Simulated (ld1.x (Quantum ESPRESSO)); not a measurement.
**Pseudopotential generation for silicon: PAW, PBE, scalar-relativistic.**

The input file (ld1.x (Quantum ESPRESSO) 7.5):

```
&input
   title='Si', zed=14., rel=1, dft='PBE', iswitch=3,
   config='[Ne] 3s1 3p3',
   nld=2, rlderiv=2.60, eminld=-3.0, emaxld=5.0, deld=0.02
 /
 &inputp
   pseudotype=3, lpaw=.true., tm=.true., lloc=-1, rcloc=1.05,
   nlcc=.true., new_core_ps=.true., rcore=0.75,
   which_augfun='PSQ', rmatch_augfun_nc=.true.,
   file_pseudopw='Si.UPF', file_wfcaegen='ae.wfc', file_wfcncgen='nc.wfc', file_beta='beta', file_chi='chi', file_wfcusgen='us.wfc'
 /
4
3S  1  0   1.00   0.00  1.05  1.30  0.0
3S  1  0   0.00   1.75  1.05  1.30  0.0
3P  2  1   3.00   0.00  2.05  2.40  0.0
3P  2  1   0.00   2.60  2.05  2.40  0.0
 &test
   configts(1)='3s1 3p3'
 /
```

Command:

```bash
ld1.x < Si.in > Si.out
```

Output (shortened: banner, matrices, multipoles, cross overlaps and the repeated all-electron block are left out):

```
[... start of the log left out ...]
      Wfc-us  3S rcutus= 1.298  Estimated cut-off energy=    70.31 Ry
      Wfc-us  3S rcutus= 1.298  Estimated cut-off energy=    26.51 Ry
      Wfc-us  3P rcutus= 2.425  Estimated cut-off energy=    12.99 Ry
      Wfc-us  3P rcutus= 2.425  Estimated cut-off energy=    25.97 Ry

     Required augmentation: PSQ   radius:    2.400000

     Q pseudized with Bessel functions
     Expected ecutrho=     163.2485 due to l1=  0   l2=  1

     Estimated PAW energy =  -45.837245 Ryd

     ------------------- End of pseudopotential generation -------------------

     Computing logarithmic derivative in   2.59792

       Warning: n=1, l=0 expected 0 nodes, found 1
       Setting wfc to zero for this iteration
       (This warning will only be printed once per wavefunction)

       Zero norm: self consistency problem; state:  1 (l=  0, j=0.0)
       Zero norm: self consistency problem; state:  1 (l=  0, j=0.0)
       Zero norm: self consistency problem; state:  1 (l=  0, j=0.0)

       Warning: n=2, l=1 expected 0 nodes, found 1
       Setting wfc to zero for this iteration
       (This warning will only be printed once per wavefunction)

 %%%%%%%%%%%%%%%%%%%%%%%%%%%%%%%%%%%%%%%%%%%%%%%%%%%%%%%%%%%%%%%%%%%%%%%%%%%%%%
     Error in routine new_paw_hamiltonian (1):
     negative rho
 %%%%%%%%%%%%%%%%%%%%%%%%%%%%%%%%%%%%%%%%%%%%%%%%%%%%%%%%%%%%%%%%%%%%%%%%%%%%%%

     stopping ...
```

The run stopped because the pseudo-density turned negative during the self-consistent test, most likely because a state had been found with a wrong node count and its wave set to zero before.

The run took about 0.36 s on one core of a shared server CPU.
